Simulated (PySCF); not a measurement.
B(Cl)2(Et) (C2H5BCl2), SMILES ClB(Cl)CC.

Geometry: PBE0-D3(BJ)/def2-SVP. Other conformers were not sampled.

Two levels are set side by side: TDA-PBE/def2-SVPD (PySCF) and TDA-LC-ωPBE/def2-SVPD (PySCF). Vertical, same geometry. The lowest singlet is HOMO→LUMO 86 %, HOMO−1→LUMO 14 % with PBE and HOMO→LUMO 78 %, HOMO−1→LUMO 17 % with the other functional; states are paired by order. Differences are taken from unrounded values.

```tsv
quantity	TDA-LC-ωPBE	TDA-PBE	TDA-PBE minus TDA-LC-ωPBE
lowest singlet excitation (eV)	6.39	5.40	-0.99
lowest triplet excitation (TDA) (eV)	5.87	5.09	-0.78
first bright state (f over 0.05) (eV)	7.63	6.43	-1.20
its oscillator strength	0.16	0.08	-0.08
```

A lower first singlet is the usual sign of a functional without exact exchange. Differences between two approximate levels are no errors against the true value.

Rough cost on one machine, each run with all the roots and properties that it gave: TDA-LC-ωPBE against TDA-PBE about 3 times.
